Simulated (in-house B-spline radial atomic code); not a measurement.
Ionisation energies along the 52-electron series, configuration [Kr] 4d10 4f6, as differences of self-consistent energies. NIST's values go from ground level to ground level; the uncertainty of those that are theory runs from under 0.1 % in few-electron ions to several per cent in heavy many-electron ones. Computed with a radial B-spline atomic code at the basis-set limit: non-relativistic Hartree-Fock, average of the configuration, point nuclei.

This level leaves out relativity, spin-orbit splitting included, which matters for heavy ions.

```csv
ion,configuration after,ionisation energy (eV),IE/(q+1)² (eV),-ε less Coulomb ΔSCF (eV),tabulated value (eV),tabulated kind,computed minus tabulated (eV)
Er16+,[Kr] 4d10 4f5,366.9,1.2695,2.6691,381,tabulated theory,-14.1
Tm17+,[Kr] 4d10 4f5,408.4,1.2606,2.6982,424,tabulated theory,-15.6
Yb18+,[Kr] 4d10 4f5,451.8,1.2516,2.7257,469,tabulated theory,-17.2
Lu19+,[Kr] 4d10 4f5,497.1,1.2427,2.7516,520,tabulated theory,-22.9
Hf20+,[Kr] 4d10 4f5,544.2,1.2339,2.7762,570,tabulated theory,-25.8
Ta21+,[Kr] 4d10 4f5,?,?,?,?,tabulated theory,?
W22+,[Kr] 4d10 4f5,643.7,1.2169,2.8213,640.6,semi-empirical,3.1
Re23+,[Kr] 4d10 4f5,696.2,1.2088,2.8421,720,tabulated theory,-23.8
Os24+,[Kr] 4d10 4f5,?,?,?,?,tabulated theory,?
Ir25+,[Kr] 4d10 4f5,?,?,?,?,tabulated theory,?
Pt26+,[Kr] 4d10 4f5,864.4,1.1858,2.8982,870,tabulated theory,-5.6
Au27+,[Kr] 4d10 4f5,924.1,1.1786,2.9151,930,tabulated theory,-5.9
Hg28+,[Kr] 4d10 4f5,985.4,1.1717,2.9311,990,tabulated theory,-4.6
Tl29+,[Kr] 4d10 4f5,1048.6,1.1651,2.9465,1060,tabulated theory,-11.4
Pb30+,[Kr] 4d10 4f5,1113.5,1.1587,2.9611,1120,tabulated theory,-6.5
Bi31+,[Kr] 4d10 4f5,1180.1,1.1525,2.975,1180,tabulated theory,0.1
Po32+,[Kr] 4d10 4f5,1248.5,1.1465,2.9884,1250,tabulated theory,-1.5
At33+,[Kr] 4d10 4f5,1318.7,1.1407,3.0012,1320,tabulated theory,-1.3
Rn34+,[Kr] 4d10 4f5,1390.6,1.1352,3.0135,1390,tabulated theory,0.6
Fr35+,[Kr] 4d10 4f5,1464.2,1.1298,3.0252,1460,tabulated theory,4.2
Ra36+,[Kr] 4d10 4f5,1539.6,1.1246,3.0365,1530,tabulated theory,9.6
Ac37+,[Kr] 4d10 4f5,1616.7,1.1196,3.0474,1610,tabulated theory,6.7
Th38+,[Kr] 4d10 4f5,1695.6,1.1148,3.0578,1680,tabulated theory,15.6
Pa39+,[Kr] 4d10 4f5,1776.1,1.1101,3.0679,1760,tabulated theory,16.1
```

Q: Fill in the row of Ta21+.

A: ionisation energy (eV): 593.0; IE/(q+1)² (eV): 1.2253; -ε less Coulomb ΔSCF (eV): 2.7994; tabulated value (eV): 610; computed minus tabulated (eV): -17.0.

Q: Fill in the row of Os24+.

A: ionisation energy (eV): 750.5; IE/(q+1)² (eV): 1.2008; -ε less Coulomb ΔSCF (eV): 2.8618; tabulated value (eV): 770; computed minus tabulated (eV): -19.5.

Q: Fill in the row of Ir25+.

A: ionisation energy (eV): 806.6; IE/(q+1)² (eV): 1.1932; -ε less Coulomb ΔSCF (eV): 2.8804; tabulated value (eV): 820; computed minus tabulated (eV): -13.4.

Cost: 48 timed runs behind this took 0.05 to 0.32 s of wall time each (median 0.09 s), on one thread (processor not recorded).
